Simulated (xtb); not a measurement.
Species: [Hf(F)3(NH2)] (charge 0, multiplicity 1).

**Question.** Give a relaxed geometry from GFN2-xTB (xtb 6.7.1).

**Answer.** One answer among several that fit: the end point of this relaxation (other conformers can exist).
Z-matrix (Å, degrees):
```
Hf
F 1 1.8510
F 1 1.8516 2 102.19
F 1 1.8548 2 107.14 3 109.50
N 1 1.9876 2 113.77 3 -128.09
H 5 1.0203 1 128.08 2 42.44
H 5 1.0208 6 106.85 1 173.06
```
